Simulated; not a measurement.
Consider the ligand exchange at a Zn–O bond: `[CH3][Zn][O][Si](C)(C)C` + `S[Si](Cl)(Cl)Cl` → `[CH3][Zn][S][Si](Cl)(Cl)Cl` + trimethylsilanol.

Gas-phase electronic energies from the program, PBE0-D4/def2-TZVP geometries. CCSD(T)/CBS adds triple-zeta CCSD(T) − MP2 to the extrapolated MP2 energy (def2 sets, frozen cores). DFT in def2-TZVPP. B3LYP here is the variant with VWN-RPA as its local correlation; programs differ in this. HSE06 is defined as in plane-wave codes. Scalar relativity is left out up to krypton. Each species was taken in one conformer, which may not be the lowest. Close contacts that the SMILES don't draw, and that count in the energies: Cl···Zn 2.90 Å in `[CH3][Zn][S][Si](Cl)(Cl)Cl`.

| level | ΔE (kJ/mol) | difference from CCSD(T)/CBS |
| --- | --- | --- |
| PBE0-D4 | -65.1 | -7.6 |
| B3LYP-D4 | -51.8 | 5.7 |
| r2SCAN0-D4 | -64.0 | -6.5 |
| HSE06-D4 | -65.3 | -7.8 |
| BLYP | -41.5 | 16.0 |
| PBE0 | -63.0 | -5.5 |
| RPA@PBE/def2-TZVPP | -42.5 | 15.0 |
| MP2/def2-SVP | -47.5 | 10.0 |
| SCS-MP2/def2-TZVPP | -48.1 | 9.4 |
| CCSD/CBS(def2) | -55.9 | 1.6 |
| CCSD(T)/CBS | -57.5 | 0 |

Largest T1 diagnostic among the species: 0.013.

From r2SCAN to r2SCAN0 (25 % exact exchange), in def2-TZVPP and without D4, ΔE moves by −5.0 kJ/mol. At CCSD(T), def2-SVP lies +13.1 kJ/mol from the extrapolated value and def2-TZVPP +6.6 kJ/mol.

CCSD(T)/CBS has its own doubt, a few kJ/mol, so smaller differences from it don't rank the levels.

Wall times of runs on species here (6 to 19 atoms): PBE0-D4/def2-TZVPP single point (4 runs), 2 to 9 s each on 2 to 4 threads, plus one NVIDIA H100 GPU for 2 of the runs; PBE0-D4/def2-TZVP vibrational analysis (3 runs), 98 s to 2.1 min each on 2 to 4 threads, plus one NVIDIA H100 GPU for 2 of the runs. They ran on AMD EPYC 7R13 or Arm Neoverse V1 (where recorded). Some hosts and some GPUs were shared, and the program was a development build.
